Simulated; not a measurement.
Species: the oganesson ion Og22+. Configuration: [Hg] 5f(5/2: 5, 7/2: 8) 6p(1/2: 2, 3/2: 1) (not the ground configuration).

All-electron calculation, Dirac Kohn-Sham, relativistic LDA (MacDonald-Vosko exchange, VWN5 correlation), spin-unpolarised, spherical densities, finite nucleus; Fermi nuclear charge, rms radius 6.14 fm (estimated from 0.836 A^(1/3) + 0.57 fm). Program: a radial shooting solver on a logarithmic mesh with Libxc functionals.

Energy parts (eV):
total: -1481902.07
kinetic: 2249191.02
electron-nucleus: -4187403.16
Hartree: 471175.10
exchange-correlation: -14865.03

Orbitals (lengths in bohr, moments of r in powers of bohr; <r^-3> diverges for s and p1/2; r(max) is where P^2 peaks):
orbital	occ.	eigenvalue (eV)	r(max)	<r^4>	<r^-3>
1s1/2	2	-219881.3	0.004554	4.503e-08	-
2s1/2	2	-46296.43	0.03129	5.167e-06	-
2p1/2	2	-45373.26	0.01945	2.567e-06	-
2p3/2	4	-30922.30	0.03260	9.349e-06	89870
3s1/2	2	-12924.46	0.09101	0.0001889	-
3p1/2	2	-12428.64	0.08198	0.0001483	-
3p3/2	4	-8892.521	0.1072	0.0003747	25120
3d3/2	4	-8075.686	0.08053	0.0002217	4585
3d5/2	6	-7511.097	0.08650	0.0002769	2906
4s1/2	2	-4128.016	0.2019	0.003510	-
4p1/2	2	-3873.077	0.1954	0.003302	-
4p3/2	4	-2844.146	0.2411	0.007248	7571
4d3/2	4	-2439.691	0.2268	0.006686	1368
4d5/2	6	-2282.768	0.2380	0.007991	832.0
4f5/2	6	-1751.392	0.1926	0.006205	231.2
4f7/2	8	-1704.102	0.1973	0.006737	207.0
5s1/2	2	-1463.597	0.3985	0.04779	-
5p1/2	2	-1344.019	0.3993	0.05046	-
5p3/2	4	-1031.742	0.4820	0.1060	2308
5d3/2	4	-854.5025	0.4921	0.1285	388.1
5d5/2	6	-811.0095	0.5138	0.1520	232.2
6s1/2	2	-637.3997	0.7544	0.5738	-
5f5/2	5	-594.8083	0.5323	0.2226	53.90
6p1/2	2	-586.9696	0.7761	0.6597	-
5f7/2	8	-584.0461	0.5428	0.2394	47.83
6p3/2	1	-493.4649	0.9217	1.237	717.4

The highest occupied level is 6p3/2 at -493.46 eV. The density falls to 0.001 e/bohr^3 at r = 1.79 bohr. The electron density at the nucleus is 5.948e+07 e/bohr^3.

The run behind this took 0.2 s of wall time on one thread (processor not recorded).
